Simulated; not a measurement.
Q: These are the eigenvalues of the occupied orbitals of an atom or ion with whole-number occupations (hartree). Calculated with a radial shooting solver on a logarithmic mesh with Libxc functionals: Dirac Kohn-Sham, PBEsol, spin-unpolarised, spherical densities, point nucleus.

1s1/2: -4144.688
2s1/2: -771.5489
2p1/2: -743.6184
2p3/2: -610.3727
3s1/2: -194.6478
3p1/2: -181.9907
3p3/2: -151.3805
3d3/2: -131.3128
3d5/2: -125.0681
4s1/2: -49.86217
4p1/2: -44.18814
4p3/2: -36.24934
4d3/2: -27.20436
4d5/2: -25.74057
4f5/2: -13.86066
4f7/2: -13.48328
5s1/2: -11.65517
5p1/2: -9.47451
5p3/2: -7.62017
5d3/2: -4.43286
5d5/2: -4.15795
6p1/2: -1.79568
6p3/2: -1.44988
5f5/2: -0.88172
7s1/2: -0.57255
6f5/2: -0.11906

Which element is it, and in what charge state? The configuration may be excited. Open shells, if any, fill j = l - 1/2 first.

A: Z = 91, protactinium, charge +1: Pa+ in [Xe] 4f14 5d10 5f2 6p6 7s2 6f2. The list shows which subshells hold electrons but not how many an open one holds; the 1s level, -4144.7 hartree, gives Z - s = 91.0 by -(Z - s)^2/2, which with screening and relativity narrows Z to a few neighbours, and the depths of the outer levels then fix element, charge and occupations together.

Time and hardware: the calculation behind this took 0.34 s (wall time) on one thread of Intel Xeon Platinum 8259CL. The host was shared, so the time is rough.
